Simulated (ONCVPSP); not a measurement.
Hardness and transferability of assorted potentials

Generated with ld1.x 7.5 (TM, RRKJ, ultrasoft, PAW), atompaw 4.2 or ONCVPSP 4.0.1. The cutoff is in Ry: for ld1.x and atompaw files where the sum of valence levels is converged to 10 mRy in a Bessel basis, for ONCV files where the hardest occupied wave has 1 mHa per electron of residual kinetic energy. The error is the largest all-electron minus pseudo excitation energy over each file’s own four to seven test configurations (ionisations up to +4, promotions, holes and added fractions of an electron), all of which were solved. The labels leave out finer settings (local radius, basis sizes, second energies), which also bear on the numbers. Spin-polarised tests are not counted. The rows are a selection from randomly drawn settings: files with unsolved tests, undetermined cutoffs or missed reference levels are left out.

A true bound ghost makes a file unfit for plane-wave use even where its test errors are small: the radial tests pick states by their node count and pass the ghost by.

```csv
element,potential,cutoff (Ry),largest error (meV),bound ghosts
P,"ONCV, PBE, scalar-relativistic, rc 1.45/1.35/1.15 (spd), local smoothed, core correction no, reference 3s2 3p1.5, qcut 5.6/7.1/9, projectors 1/2/1",22,+6.3,none
Cl,"ONCV, PBE, non-relativistic, rc 1.70/1.70 (sp), local p, core correction yes, reference 3s2 3p4.5, qcut 4.7/6.2, projectors 2/0",25,-7.9,none
Se,"ONCV, PBE, scalar-relativistic, rc 0.90/1.10/1.10 (spd), local smoothed, core correction yes, reference 3s2 3p6 3d10 4s2 4p2, qcut 10.4/10.4/14.9, projectors 2/2/2",180,+294,none
Mo,"ONCV, PBE, scalar-relativistic, rc 1.50/1.35/2.20 (spd), local smoothed, core correction no, reference 4s2 4p6 4d4 5s2, qcut 7.8/5.6/6, projectors 2/1/2",121,-144,none
Ru,"ONCV, PBE, fully relativistic, rc 2.80/1.30/1.95/2.80 (spdf), local smoothed, core correction yes, reference 4p6 4d6 5s2, qcut 2.6/5.2/8/3.6, projectors 2/2/2/2",128,-79,"s, d5/2, f7/2, f5/2"
Rh,"ONCV, PBEsol, scalar-relativistic, rc 1.40/1.05/1.80 (spd), local smoothed, core correction yes, reference 4s2 4p6 4d8 5s1, qcut 8/8.1/9.6, projectors 3/2/3",124,-2.4,none
Fr,"ONCV, PBE, scalar-relativistic, rc 3.10/3.90/3.10 (spd), local d, core correction yes, reference 6s2 6p6 7s0.75 7p0.25, qcut 3.8/4/3.5, projectors 3/3/0",8,-223,none
```

Task: Fill in the row for Cr: ONCV, PBE, scalar-relativistic, rc 1.70/1.40/2.05 (spd), local smoothed, core correction yes, reference 3s2 3p6 3d4 4s2, qcut 7.1/9.6/6, projectors 2/2/3.

Result: cutoff 54 Ry, largest error +178 meV, bound ghosts: none.

Task: Fill in the row for Te: ONCV, PW91, fully relativistic, rc 1.40/1.60 (sp), local smoothed, core correction no, reference 5s1.75 5p4.25, qcut 4.2/5.6, projectors 2/2.

Result: cutoff 152 Ry, largest error +31 meV, bound ghosts: s, p3/2, p1/2.

Timing: 9 timed runs behind this took 2.6 to 9.2 s of wall time each (median 4.7 s), on one thread (processor not recorded).
